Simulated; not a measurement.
By single points with B3LYP-D3(BJ)/def2-SVP it is the lowest of the spin states computed. This state lies 0.20 eV below the relaxed state of multiplicity 2.

B3LYP has the VWN-RPA correlation part, as in Gaussian. 

Cartesian coordinates (Å):
```xyz
45

Co    -0.2794    -0.2798    -0.0013
N      1.8214    -0.0347     0.0232
C      2.6844    -1.0629     0.0459
C      4.0718    -0.8699     0.0453
C      4.5652     0.4432     0.0169
C      3.6609     1.5119    -0.0017
C      2.2796     1.2411     0.0060
C      1.2285     2.2869    -0.0029
C      1.4922     3.6696     0.0079
C      0.4188     4.5683    -0.0120
C     -0.8916     4.0682    -0.0448
C     -1.0774     2.6798    -0.0481
N     -0.0449     1.8222    -0.0240
H      2.2258    -2.0642     0.0705
H      4.7478    -1.7364     0.0650
H      5.6482     0.6358     0.0100
H      4.0283     2.5468    -0.0229
H      2.5251     4.0422     0.0324
H      0.6058     5.6523    -0.0029
H     -1.7616     4.7397    -0.0657
H     -2.0763     2.2159    -0.0753
O     -2.2858    -0.1793     0.2334
C     -2.6391    -0.1310     1.4816
C     -3.9871    -0.0106     1.9234
C     -4.2698     0.0108     3.2879
C     -3.2282    -0.0775     4.2537
C     -1.8949    -0.1846     3.8641
C     -1.5589    -0.2009     2.4796
O     -0.3478    -0.2608     2.0263
H     -4.7811     0.0477     1.1639
H     -5.3139     0.0914     3.6277
H     -3.4842    -0.0619     5.3244
H     -1.0785    -0.2536     4.5985
O     -0.1690    -2.2855    -0.2354
C     -0.1174    -2.6389    -1.4835
C      0.0106    -3.9863    -1.9250
C      0.0358    -4.2690    -3.2894
C     -0.0563    -3.2280    -4.2554
C     -0.1709    -1.8952    -3.8661
C     -0.1912    -1.5592    -2.4817
O     -0.2581    -0.3483    -2.0285
H      0.0718    -4.7798    -1.1652
H      0.1222    -5.3127    -3.6289
H     -0.0375    -3.4838    -5.3260
H     -0.2429    -1.0793    -4.6008
```
Charge 0, spin multiplicity 6.

### Question
Estimate the total energy, highest occupied spin orbital and dipole moment that B3LYP-D3(BJ)/def2-SVP // PBE-D3(BJ)/def2-SVP run with an electronic-structure code returns for this input.

### Answer

```yaml
total_energy: -2640.3060 Ha
highest_occupied_spin_orbital: -4.86 eV
dipole_moment: 8.05 D
```
